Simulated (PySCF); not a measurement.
How do the members of this family differ from one of them?

PySCF, CAM-B3LYP/def2-SVPD, density fitting, gas phase; each molecule at its own PBE0-D3(BJ)/def2-SVP geometry, one conformer. Singlet excitations by full TDDFT with frozen cores and triplets by Tamm–Dancoff TDDFT. 

Reference: `[H][Ge]([H])([CH3])[CH3]`, with HOMO energy -9.92 eV, LUMO energy 1.15 eV, lowest singlet excitation 8.01 eV, lowest triplet excitation 7.77 eV, mean polarisability 58.3 au and dipole moment 0.66 D.

Changes against it:

| molecule | Δ HOMO energy (eV) | Δ LUMO energy (eV) | Δ lowest singlet excitation (eV) | Δ lowest triplet excitation (eV) | Δ mean polarisability (au) | Δ dipole moment (D) |
| --- | --- | --- | --- | --- | --- | --- |
| [H][Ge]([H])([SiH3])[SiH3] | +0.79 | -0.44 | -1.06 | -1.69 | +38.1 | -0.64 |
| [H][Ge]([H])([I])[I] | +1.04 | -2.30 | -3.39 | -3.68 | +45.3 | +0.66 |
| [H][Ge]([H])([C](F)(F)F)[C](F)(F)F | -1.28 | -0.48 | +0.66 | +0.05 | +1.6 | +1.73 |
| [H][Ge]([H])([CH2]C)[CH2]C | +0.75 | +0.06 | -0.58 | -0.50 | +24.5 | +0.17 |

Rows whose labels were lost:

```json
{"row": "P", "Δ HOMO energy (eV)": "+0.85", "Δ LUMO energy (eV)": "-0.56", "Δ lowest singlet excitation (eV)": "-1.57", "Δ lowest triplet excitation (eV)": "-3.51", "Δ mean polarisability (au)": "+23.3", "Δ dipole moment (D)": "-0.10"}
{"row": "Q", "Δ HOMO energy (eV)": "+0.60", "Δ LUMO energy (eV)": "-0.23", "Δ lowest singlet excitation (eV)": "-1.22", "Δ lowest triplet excitation (eV)": "-1.32", "Δ mean polarisability (au)": "+6.0", "Δ dipole moment (D)": "+1.74"}
```

Question: Which row belongs to which of `[H][Ge]([H])([CH]=C)[CH]=C` and `[H][Ge]([H])([O]C)[O]C`?

Answer: P = `[H][Ge]([H])([CH]=C)[CH]=C` and Q = `[H][Ge]([H])([O]C)[O]C`. P and Q are told apart most clearly by the lowest triplet excitation (-3.51 against -1.32 eV).

Question: Which row has the smallest HOMO–LUMO gap and which the largest, and does the HOMO or the LUMO shift more there?

Answer: Smallest, counted from the reference: `[H][Ge]([H])([I])[I]`, -3.34 eV (HOMO +1.04, LUMO -2.30), the larger shift being that of the LUMO. Largest: `[H][Ge]([H])([C](F)(F)F)[C](F)(F)F`, +0.80 eV (HOMO -1.28, LUMO -0.48), the larger shift being that of the HOMO.

Time and hardware: 7 timed runs behind this (TDDFT CAM-B3LYP/def2-SVPD; inputs of 5 to 17 atoms) took 23 s to 1.8 min of wall time each (median 55 s), on one thread of Arm Neoverse V1 or Arm Neoverse V2. The hosts were shared with other jobs, which can slow a run.
